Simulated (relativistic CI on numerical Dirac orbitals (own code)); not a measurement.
Sensitivity of the levels of Mc34+ to α and to the nuclear radius

These numbers are calculated, not measured: Dirac-Coulomb-Breit CI, orbitals from a KLI potential per configuration, derivatives by finite differences, unscaled Slater integrals, QED left out (own radial code, finite nucleus).

Configurations in the expansion (outside the closed core [Xe] 4f14): 5d10 5f 6s2, 5d10 5f2 6s, 5d10 5f 6s 6p, 5d10 6s2 6p, 5d9 5f2 6s2. Double excitations out of closed p, d and f shells are left out; levels of such configurations are missing from the list, as are those of other unlisted configurations, and high levels can miss mixing partners.

With x = (α/α₀)² − 1 an excitation energy changes as ω = ω₀ + qx; K = 2q/ω₀ is the relative enhancement. Terms are leading LS components, so labels can repeat. The field-shift factor is F = δν/δ⟨r²⟩ for the transition from the lowest level.

Lowest level 5d10 5f2 6s 4H_7/2.

| Level | ω₀ (cm⁻¹) | q (cm⁻¹) | K | F (GHz/fm²) |
| --- | --- | --- | --- | --- |
| 5d10 5f2 6s 4H_9/2 | 10741 | 9266 | 1.73 | -72.1 |
| 5d10 5f2 6s 4F_3/2 | 20584 | 1761 | 0.171 | 1.45 |
| 5d10 5f2 6s 4F_5/2 | 28624 | 7633 | 0.533 | -52.2 |
| 5d10 5f2 6s 4P_1/2 | 77782 | 8261 | 0.212 | -11.4 |
| 5d10 5f2 6s 4H_11/2 | 86395 | 73840 | 1.71 | 52.1 |
| 5d10 5f2 6s 4H_9/2 | 89528 | 72920 | 1.63 | 37.3 |
| 5d10 5f2 6s 4F_7/2 | 93149 | 69390 | 1.49 | 76.3 |
| 5d10 5f2 6s 2H_9/2 | 101872 | 82770 | 1.62 | -34.4 |
| 5d10 5f2 6s 4F_5/2 | 103693 | 76230 | 1.47 | 4.08 |
| 5d10 5f2 6s 2F_7/2 | 107748 | 82920 | 1.54 | -34.8 |
| 5d10 5f2 6s 2I_13/2 | 122024 | 81280 | 1.33 | 57.9 |
| 5d10 5f2 6s 4P_5/2 | 126716 | 77740 | 1.23 | 7.51 |
| 5d10 5f2 6s 4P_3/2 | 127279 | 70260 | 1.1 | 64.9 |

At this charge transitions that keep the count of f electrons are usually good to a few per cent. Terms inside the open d or f shell come out 10 to 20 % too wide with unscaled integrals. Levels that differ in their count of f electrons can be misplaced by several ten thousand cm⁻¹, since the correlation energy of f electrons is missing or only estimated; rates across such gaps can be off by orders of magnitude.
